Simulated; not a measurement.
Consider the atomization: `Cl[CH2][ZnH]` → C• + Cl• + 3 H• + Zn (atom).

Isolated molecules relaxed with PBE0-D4/def2-TZVP; ΔE leaves out vibrations. CCSD(T)/CBS is the MP2 limit (def2-TZVPP, def2-QZVPP) plus CCSD(T) − MP2 in def2-TZVPP, frozen cores. This one scheme is used for every species, atoms too. Functionals use def2-TZVPP. Open shells (•) are unrestricted, without spin–orbit coupling. Spin–orbit coupling would lower the free atoms: a little for C, Cl. Scalar relativity is left out up to krypton.

| level | ΔE (kJ/mol) |
| --- | --- |
| BLYP-D4 | 1570.1 |
| CAM-B3LYP-D4 | 1599.4 |
| BHLYP | 1530.7 |
| MP2/def2-TZVPP | 1590.4 |

What does CCSD(T)/CBS give? (Best estimate.)

The calculation gave: +1599.7 kJ/mol. The listed levels differ from it by -29.6, -0.3, -69.0, -9.3 kJ/mol.

What do rigid-rotor, harmonic-oscillator terms from PBE0-D4/def2-TZVP frequencies (298.15 K, 1 bar) make of the CCSD(T)/CBS value? (Best estimate.)

Computed: ΔZPE = -88.3 kJ/mol, ΔH = +1534.1 kJ/mol, ΔS = 531 J/(mol·K), ΔG = +1375.7 kJ/mol. Open shells count their whole term as degenerate.

Largest T1 diagnostic among the species: 0.017.

From PBE to PBE0 (25 % exact exchange), in def2-TZVPP and without D4, ΔE moves by −17.8 kJ/mol: exact exchange takes away binding that semilocal exchange gives to molecules. In def2-TZVPP, CCSD(T) changes the Hartree–Fock value by +412.2 kJ/mol (the triples alone add +26.4 kJ/mol) and MP2 by +443.7 kJ/mol; breaking electron pairs costs correlation energy, which Hartree–Fock lacks.

For atomizations the MP2-based limit and the directly extrapolated one differ by several kJ/mol either way, and by 10 to 25 for some Ge, Se and Sn compounds, so smaller differences from it don't rank the levels.

Wall times of runs on species here (6 atoms): BLYP-D4/def2-TZVPP single point, 1.9 s; PBE0-D4/def2-TZVPP single point, 2.5 s; CAM-B3LYP-D4/def2-TZVPP single point, 2.9 s; B3LYP-D4/def2-TZVPP single point, 4.1 s; PBE0-D4/def2-TZVP relaxation, 14 s; PBE0-D4/def2-TZVP vibrational analysis, 59 s. They ran on 2 threads of Arm Neoverse V2. The hosts were shared, so the times are rough. The program was a development build.
